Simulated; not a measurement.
A set of 12 reactions (hydrogen abstraction), with CCSD(T)/CBS values in kJ/mol:

```csv
reaction,ΔE
`C=COC` + `F[C](F)F`• → `[CH2]OC=C`• + `FC(F)F`,-29.7
`C=COC` + F• → `[CH2]OC=C`• + H–F,-146.7
`C=COC` + `[OH]`• → `[CH2]OC=C`• + H₂O,-80.3
`[SiH3][SiH2]Cl` + F• → `[SiH2][SiH2]Cl`• + H–F,-201.9
`C=COC` + `[CH3]`• → `[CH2]OC=C`• + CH₄,-23.0
`CC(F)F` + Cl• → `[CH2]C(F)F`• + HCl,23.6
`B[NH][GeH3]` + F• → `B[N][GeH3]`• + H–F,-116.2
`C=COC` + Cl• → `[CH2]OC=C`• + HCl,-1.3
`CC(F)F` + `[CH3]`• → `[CH2]C(F)F`• + CH₄,1.9
`CC(F)F` + `[OH]`• → `C[C](F)F`• + H₂O,-74.2
`[SiH3][SiH2]Cl` + Cl• → `[SiH2][SiH2]Cl`• + HCl,-56.5
`CC[SeH]` + Cl• → `CC[Se]`• + HCl,-95.1
```

Computed with an electronic-structure code on PBE0-D4/def2-TZVP structures; ΔE is electronic, products minus reactants. CBS: MP2 limit from def2 TZ/QZ plus the TZ coupled-cluster correction, frozen cores. This one scheme is used for every species, atoms too. Functionals use def2-TZVPP. HSE06 is defined as in plane-wave codes. No spin–orbit coupling; open shells (•) take unrestricted orbitals. Spin–orbit coupling would lower the free atoms: a little for Cl, F. Bonds to Ge, Se are less sure, by a few kJ/mol each and by 10 to 20 or more in all where they break to atoms, as the def2 sets lack core-valence functions. Scalar relativity is left out up to krypton. One conformer a species, not always the lowest.

(1) Give the mean, mean absolute and largest difference (level minus CCSD(T)/CBS, kJ/mol) for: LDA (SPW92), PBE-D4, r2SCAN0-D4, BHLYP-D4, CAM-B3LYP-D4, PBE-QIDH, PBE, revPBE, r2SCAN, HSE06, SCS-MP2/def2-TZVPP, CCSD/def2-TZVPP, CCSD(T)/def2-TZVPP, CCSD/CBS(def2). (An estimate is asked.)

The largest T1 diagnostic in the set is 0.022, for `B[N][GeH3]`• (customary mark 0.045).

CCSD(T)/CBS is a level of theory with its own doubt, and the functionals carry their triple-zeta basis error, so these figures describe this set and don't rank the functionals.

Results:

(1) The program gave:
```json
{"level": "LDA (SPW92)", "mean": "-34.4", "mean absolute": "35.2", "largest": "-68.9"}
{"level": "PBE-D4", "mean": "-14.6", "mean absolute": "15.7", "largest": "-32.2"}
{"level": "r2SCAN0-D4", "mean": "1.3", "mean absolute": "7.4", "largest": "16.3"}
{"level": "BHLYP-D4", "mean": "14.2", "mean absolute": "14.9", "largest": "40.9"}
{"level": "CAM-B3LYP-D4", "mean": "0.0", "mean absolute": "3.4", "largest": "8.9"}
{"level": "PBE-QIDH", "mean": "3.8", "mean absolute": "5.5", "largest": "16.2"}
{"level": "PBE", "mean": "-15.7", "mean absolute": "16.6", "largest": "-34.2"}
{"level": "revPBE", "mean": "-12.1", "mean absolute": "12.8", "largest": "-27.3"}
{"level": "r2SCAN", "mean": "-8.0", "mean absolute": "8.9", "largest": "-18.6"}
{"level": "HSE06", "mean": "-3.6", "mean absolute": "5.7", "largest": "-10.6"}
{"level": "SCS-MP2/def2-TZVPP", "mean": "9.5", "mean absolute": "9.5", "largest": "23.1"}
{"level": "CCSD/def2-TZVPP", "mean": "9.3", "mean absolute": "9.3", "largest": "18.4"}
{"level": "CCSD(T)/def2-TZVPP", "mean": "6.3", "mean absolute": "6.3", "largest": "12.9"}
{"level": "CCSD/CBS(def2)", "mean": "3.0", "mean absolute": "3.3", "largest": "6.7"}
```

Wall times of runs on species here (2 to 10 atoms): PBE-D4/def2-TZVPP single point (19 runs), 0.2 to 6 s each; BHLYP-D4/def2-TZVPP single point (19 runs), 0.2 to 9 s each; CAM-B3LYP-D4/def2-TZVPP single point (19 runs), 0.2 to 8 s each; r2SCAN0-D4/def2-TZVPP single point (19 runs), 0.4 to 16 s each; PBE0-D4/def2-TZVP relaxation (19 runs), 0.65 to 37 s each; PBE0-D4/def2-TZVP vibrational analysis (19 runs), 0.8 s to 2.3 min each. They ran on 2 to 4 threads of various AMD EPYC and Arm Neoverse processors (where recorded). Some hosts were shared with other jobs. The program was a development build.
